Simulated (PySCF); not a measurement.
In(H)(F)2(OH2) (F₂H₃InO), SMILES O.[F][InH][F] (of its parts, which are bonded in the computed structure), neutral, multiplicity 1.

Coordinates come from a PBE0-D3(BJ)/def2-SVP optimisation. The def2 effective core potentials stand for the cores of In; spin–orbit coupling is left out.

The numbers are results of PySCF with ωB97X/def2-TZVP, not measurements.

Problem. Estimate the frontier levels, gap, dipole moment and polarisability. (The exact figures need the calculation; the answer reports its results.)

Solution. 
| Property | Result |
|---|---|
| highest occupied level | -12.18 eV |
| lowest empty level | 0.75 eV |
| orbital gap | 12.93 eV |
| dipole moment | 2.02 D |
| quadrupole, principal values (traceless, Buckingham form, about the centre of nuclear charge) | -8.37, -2.56, 10.93 D·Å |
| mean static polarisability | 37.5 bohr³ (5.56 Å³) |
| polarisability, principal values | 32.6, 36.3, 43.6 bohr³ |
